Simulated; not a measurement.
C2H3NSi, SMILES `C#C[Si]N` (charge 0, multiplicity 3).

Cartesian coordinates (Å):
SMILES: C#C[Si]N
```xyz
7

C      2.3609     0.0730    -0.0552
C      1.1840    -0.2120    -0.1513
Si    -0.4982    -0.7661    -0.3880
N     -1.7829     0.1186     0.3268
H      3.3892     0.3358     0.0390
H     -2.3850     0.6950    -0.2403
H     -2.2679    -0.2444     1.1326
```
Charge 0, spin multiplicity 3.

### Question
Give the CASSCF energy and the corrected energy for frozen-core SC-NEVPT2@CASSCF(2e,2o)/cc-pVTZ // PBE0-D3(BJ)/def2-TZVP.

### Answer

* **CASSCF energy**: -420.8171 Ha (equal to the restricted open-shell Hartree–Fock energy: a triplet in (2e,2o) is a single configuration, with one electron in each active orbital)
* **corrected energy**: -421.4063 Ha
